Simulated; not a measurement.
Intended: C$_{6}$H$_{6}$N (SMILES Nc1cc[c]cc1), doublet (typed; the unrestricted solution is spin-contaminated), at a GFN2-xTB geometry, MP2/STO-3G.

The program was given this input:
Input:
```yaml
crystal:
  periodic: [true, true, true]
  atoms:
    - {symbol: N, position_ang: [2.24023963, -0.15074495, 0.01495598]}
    - {symbol: C, position_ang: [0.85736054, -0.05505773, 0.03528755]}
    - {symbol: C, position_ang: [0.23822567, 1.18795669, -0.09759160]}
    - {symbol: C, position_ang: [-1.14804803, 1.27868669, -0.15423952]}
    - {symbol: C, position_ang: [-1.86307616, 0.11966207, -0.07646132]}
    - {symbol: C, position_ang: [-1.31089539, -1.12020539, 0.05947193]}
    - {symbol: C, position_ang: [0.07560226, -1.20763626, 0.11582594]}
    - {symbol: H, position_ang: [2.74127595, 0.68738069, 0.26355660]}
    - {symbol: H, position_ang: [2.62730345, -0.99153939, 0.41312750]}
    - {symbol: H, position_ang: [0.84096587, 2.08359606, -0.16032564]}
    - {symbol: H, position_ang: [-1.62467428, 2.24202890, -0.25641190]}
    - {symbol: H, position_ang: [-1.91357509, -2.01374680, 0.12272478]}
    - {symbol: H, position_ang: [0.55201336, -2.17294126, 0.21887889]}
basis:
  gaussian:
    orbitals: STO-3G
magnetization: {spin_polarized: true, initial_magnetization: 1}
correlation: {method: mp2}
```

What the program printed (banner, timings and long lists left out):

```
Error: YAML parse error: error: line 2 column 3: crystal: missing field `lattice` (a structure is typed as `lattice` and `atoms`, a molecule's as `atoms` in Å alone, or read from a run's directory, `checkpoint`)
 --> <input>:2:3
  |
1 | crystal:
2 |   periodic: [true, true, true]
  |   ^ crystal: missing field `lattice` (a structure is typed as `lattice` and `atoms`, a molecule's as `atoms` in Å alone, or read from a run's directory, `checkpoint`)
3 |   atoms:
4 |     - {symbol: N, position_ang: [2.24023963, -0.15074495, 0.0149559…
  |
```

Question: Why isn't this the intended calculation, and what should change?

Answer: periodic was left true beside a Gaussian basis. The program stops before any SCF cycle: `Error: YAML parse error: error: line 2 column 3: crystal: missing field 'lattice' (a structure is typed as 'lattice' and 'atoms', a molecule's as 'atoms' in Å alone, or read from a run's directory, 'checkpoint')`. Mend: periodic: [false, false, false].
```diff
 crystal:
-  periodic: [true, true, true]
+  periodic: [false, false, false]
   atoms:
```
The mended run converges to -281.87680 Eh.
